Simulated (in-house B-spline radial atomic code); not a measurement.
Fr⁸⁺. Computed with a B-spline radial atomic code. Model: all-electron spherical atom, spin shells full or empty, radial basis limit, no spin-orbit coupling, Breit or QED, empty-state partial waves extrapolated as (l+1/2)^-4, RPA, G0W0 and static COHSEX of the highest shell as one setting changes (uncorrelated shells keep exact exchange).

In a row where one electron alone is correlated, RPA and GW hold only self-correlation.

Without the two-electron picture change, core correlation of heavy ions comes too large.

Given: element Fr; charge 8; filled core Xe; hamiltonian one-electron scalar X2C; mean-field start PBE; highest l of empty states 9; nuclear rms radius 5.6951 fm; highest mean-field shell 6s up.

Shell: 4f 7 7, 5d 5 5, 6s 1 0 (electrons up and down).

```json
{"lowest nl shells left uncorrelated": "0", "RPA correlation energy (hartree)": "-7.288", "G0W0 level (eV)": "-123.56", "G0W0 minus most complete (meV)": "0", "COHSEX level (eV)": "-125.59"}
{"lowest nl shells left uncorrelated": "1", "RPA correlation energy (hartree)": "-7.0222", "G0W0 level (eV)": "-123.56", "G0W0 minus most complete (meV)": "0.3", "COHSEX level (eV)": "-125.59"}
{"lowest nl shells left uncorrelated": "2", "RPA correlation energy (hartree)": "-6.8014", "G0W0 level (eV)": "-123.56", "G0W0 minus most complete (meV)": "-1.7", "COHSEX level (eV)": "-125.59"}
{"lowest nl shells left uncorrelated": "3", "RPA correlation energy (hartree)": "?", "G0W0 level (eV)": "?", "G0W0 minus most complete (meV)": "?", "COHSEX level (eV)": "?"}
{"lowest nl shells left uncorrelated": "4", "RPA correlation energy (hartree)": "-5.9612", "G0W0 level (eV)": "-123.57", "G0W0 minus most complete (meV)": "-7.7", "COHSEX level (eV)": "-125.6"}
{"lowest nl shells left uncorrelated": "5", "RPA correlation energy (hartree)": "-5.3285", "G0W0 level (eV)": "-123.57", "G0W0 minus most complete (meV)": "-4.9", "COHSEX level (eV)": "-125.6"}
{"lowest nl shells left uncorrelated": "6", "RPA correlation energy (hartree)": "-4.2708", "G0W0 level (eV)": "-123.55", "G0W0 minus most complete (meV)": "14.8", "COHSEX level (eV)": "-125.57"}
{"lowest nl shells left uncorrelated": "7", "RPA correlation energy (hartree)": "?", "G0W0 level (eV)": "?", "G0W0 minus most complete (meV)": "?", "COHSEX level (eV)": "?"}
{"lowest nl shells left uncorrelated": "8", "RPA correlation energy (hartree)": "-3.5075", "G0W0 level (eV)": "-123.59", "G0W0 minus most complete (meV)": "-25.1", "COHSEX level (eV)": "-125.67"}
{"lowest nl shells left uncorrelated": "9", "RPA correlation energy (hartree)": "-2.5341", "G0W0 level (eV)": "-123.53", "G0W0 minus most complete (meV)": "31.3", "COHSEX level (eV)": "-125.58"}
{"lowest nl shells left uncorrelated": "10", "RPA correlation energy (hartree)": "-1.1435", "G0W0 level (eV)": "-123.29", "G0W0 minus most complete (meV)": "267.3", "COHSEX level (eV)": "-125.22"}
{"lowest nl shells left uncorrelated": "11", "RPA correlation energy (hartree)": "-1.0083", "G0W0 level (eV)": "-123.35", "G0W0 minus most complete (meV)": "206.5", "COHSEX level (eV)": "-125.34"}
{"lowest nl shells left uncorrelated": "12", "RPA correlation energy (hartree)": "-0.60859", "G0W0 level (eV)": "-123.24", "G0W0 minus most complete (meV)": "319.5", "COHSEX level (eV)": "-125.15"}
{"lowest nl shells left uncorrelated": "13", "RPA correlation energy (hartree)": "-0.016334", "G0W0 level (eV)": "-121.64", "G0W0 minus most complete (meV)": "1917.4", "COHSEX level (eV)": "-122.57"}
```

(1) What follows for lowest nl shells left uncorrelated = 7?

(2) What follows for lowest nl shells left uncorrelated = 3?

Answers

(1) RPA correlation energy -4.0808 hartree; G0W0 level -123.59 eV; G0W0 minus most complete -25.1 meV; COHSEX level -125.66 eV.

(2) RPA correlation energy -6.1647 hartree; G0W0 level -123.56 eV; G0W0 minus most complete 0.6 meV; COHSEX level -125.58 eV.

Timing: 14 timed runs behind this took 2 to 20 s of wall time each (median 13 s), on one thread of Arm Neoverse N1. The hosts were shared, so the times are rough.
